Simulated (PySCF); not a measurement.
C3H8O2Si, SMILES [Si@H](O)(OC)C=C. Atoms are numbered in the order given.

```xyz
14

C      2.4218    -0.1881    -0.5241
C      1.5615    -0.8868     0.2265
Si    -0.2612    -0.5343     0.2469
O     -0.8102    -0.1784     1.7779
O     -0.4545     0.7430    -0.7984
C     -1.6915     1.2902    -1.1600
H      2.0720     0.6215    -1.1737
H      3.4985    -0.3933    -0.5237
H      1.9526    -1.6926     0.8623
H     -1.1128    -1.6809    -0.1699
H     -0.2845     0.4623     2.2669
H     -2.2341     1.6948    -0.2870
H     -1.5233     2.1137    -1.8707
H     -2.3454     0.5458    -1.6508
```

Coordinates come from a PBE0-D3(BJ)/def2-SVP optimisation. The structure was generated by enumeration; whether it is a known compound was not checked. Other conformers were not sampled.

The numbers are results of PBE/def2-TZVP (PySCF), not measurements.

ESP charges are fitted to the potential on shells at 1.4 to 2.0 van der Waals radii. Atomic charges (e):

| atom | meta-Löwdin | ESP fit | Löwdin | Mulliken | IAO |
|---|---|---|---|---|---|
| C1 | -0.21 | -0.23 | -0.20 | -0.23 | -0.27 |
| C2 | -0.38 | -0.43 | -0.30 | -0.24 | -0.47 |
| Si3 | 1.12 | 0.66 | 0.04 | 0.49 | 1.27 |
| O4 | -0.73 | -0.65 | -0.10 | -0.48 | -0.78 |
| O5 | -0.59 | -0.22 | 0.09 | -0.29 | -0.62 |
| C6 | -0.13 | -0.34 | -0.39 | -0.21 | -0.21 |
| H7 | 0.13 | 0.13 | 0.13 | 0.14 | 0.16 |
| H8 | 0.12 | 0.15 | 0.12 | 0.12 | 0.15 |
| H9 | 0.13 | 0.20 | 0.14 | 0.11 | 0.16 |
| H10 | -0.13 | -0.09 | -0.03 | -0.06 | -0.16 |
| H11 | 0.35 | 0.42 | 0.17 | 0.31 | 0.36 |
| H12 | 0.11 | 0.13 | 0.11 | 0.12 | 0.13 |
| H13 | 0.12 | 0.14 | 0.11 | 0.12 | 0.15 |
| H14 | 0.10 | 0.13 | 0.11 | 0.11 | 0.13 |

Q: Give the Mayer and Wiberg (Löwdin basis) orders of the bonds. (The exact figures need the calculation; the answer reports its results.)

A: 
| bond | Mayer | Wiberg |
|---|---|---|
| C1–C2 | 1.93 | 2.21 |
| C2–Si3 | 0.99 | 1.10 |
| Si3–O4 | 1.26 | 1.67 |
| Si3–O5 | 1.18 | 1.52 |
| O5–C6 | 0.99 | 1.56 |
| C1–H7 | 0.94 | 0.88 |
| C1–H8 | 0.94 | 0.89 |
| C2–H9 | 0.93 | 0.84 |
| Si3–H10 | 0.91 | 0.89 |
| O4–H11 | 0.88 | 1.02 |
| C6–H12 | 0.96 | 0.94 |
| C6–H13 | 0.96 | 0.94 |
| C6–H14 | 0.97 | 0.93 |
